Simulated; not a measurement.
A nudged elastic band was laid between two geometries of ClGeH3 + H2 (7 atoms, charge 0, multiplicity 1).

Level of theory: RKS PBE-D4/def2-SVP.

| Item | Value |
| --- | --- |
| movable images | 5 |
| climbing image | yes |
| spring | 5.0 eV/Å² |
| optimiser | quadratic models (default) |
| start path | through a guess of the saddle point |
| force threshold | 0.05 eV/Å |
| iteration limit | 60 |
| end points | relaxed |

First end point:

```xyz
7
Properties=species:S:1:pos:R:3
Ge 0.460 0.000 -0.099
Cl 0.424 0.000 2.085
H 1.947 0.000 -0.527
H -0.266 1.280 -0.576
H -0.266 -1.280 -0.576
H -3.104 0.000 1.226
H -2.445 0.000 1.625
```

Last end point:

```xyz
7
Properties=species:S:1:pos:R:3
Ge -0.334 0.000 -0.532
Cl -0.436 0.000 3.458
H 0.977 0.000 0.285
H -0.422 1.269 -1.411
H -0.422 -1.269 -1.411
H -1.545 0.000 0.448
H -1.070 0.000 2.321
```

(1) Which bonds break or form, and what moves?

(2) Give the energies along the band, and the barrier.

(3) What is the geometry of the highest image?

The band took 10 iterations and about 60 core-seconds.

Answers

(1) Bonds broken: Ge1–Cl2, H6–H7. Bonds formed: Ge1–H6, Cl2–H7. ClGeH3 + H2 becomes ClH + GeH4.

(2) It converged. The highest image is number 4 of 0 to 6, 45.7 kcal/mol above the first end and 34.9 kcal/mol above the last; the last end lies 10.8 kcal/mol above the first. A vibrational analysis at the climbing image gives 2 clearly imaginary modes (1052i, 104i cm⁻¹): a point of higher order, so a lower path passes nearby. The orbitals stay closed-shell, which can raise the energy where a bond breaks towards radicals; this wasn't checked here.

```csv
image,path coordinate (Å),energy (kcal/mol),Ge1–Cl2 (Å),H6–H7 (Å),Ge1–H6 (Å)
0,0.00,0.0,2.19,0.77,3.80
1,0.63,0.4,2.19,0.77,3.22
2,1.26,4.9,2.21,0.77,2.66
3,1.89,22.5,2.33,0.79,2.18
4,2.52,45.7,2.68,0.97,1.82
5,3.37,18.3,3.27,1.43,1.58
6,4.23,10.8,3.99,1.93,1.56
```

(3) 
```xyz
7
Properties=species:S:1:pos:R:3
Ge -0.183 0.000 -0.109
Cl -0.066 0.000 2.568
H 1.353 0.000 0.100
H -0.601 1.308 -0.830
H -0.601 -1.308 -0.830
H -1.813 0.000 0.704
H -1.339 0.000 1.555
```

The run took 60 s on 1 thread of Intel(R) Xeon(R) Platinum 8488C (Sapphire Rapids), on a shared host, peak memory 0.17 GiB.
